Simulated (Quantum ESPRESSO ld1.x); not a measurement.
The germanium ion Ge2+, 30 electrons, occupied as [Ar] 3d10 4s2. Method: scalar-relativistic Kohn-Sham, revPBE, spin-unpolarised, spherical densities, point nucleus; computed with ld1.x of Quantum ESPRESSO 7.5.

Unscreened Slater integrals over Kohn-Sham orbitals (hartree).

F0(4s,4s): 0.46380
F0(4s,3d): 0.58801
G2(4s,3d): 0.059074
F0(4s,3p): 0.59538
G1(4s,3p): 0.037574
F0(4s,3s): 0.59715
G0(4s,3s): 0.027393
F0(4s,2p): 0.63861
G1(4s,2p): 0.014353
F0(3d,3d): 1.2665
F2(3d,3d): 0.59025
F4(3d,3d): 0.36807
F0(3d,3p): 1.3239
F2(3d,3p): 0.62761
G1(3d,3p): 0.76976
G3(3d,3p): 0.47040
F0(3d,3s): 1.3446
G2(3d,3s): 0.58523
F0(3d,2p): 1.7566
F2(3d,2p): 0.36282
G1(3d,2p): 0.28042
G3(3d,2p): 0.15961
F0(3p,3p): 1.3972
F2(3p,3p): 0.69835
F0(3p,3s): 1.4192
G1(3p,3s): 0.93850
F0(3p,2p): 1.8983
F2(3p,2p): 0.38587
G0(3p,2p): 0.14854
G2(3p,2p): 0.15722
F0(3s,3s): 1.4433
F0(3s,2p): 1.9222
G1(3s,2p): 0.15899
F0(2p,2p): 4.9689
F2(2p,2p): 2.3473

Cost: the run behind this took 0.64 s on one thread (processor not recorded).
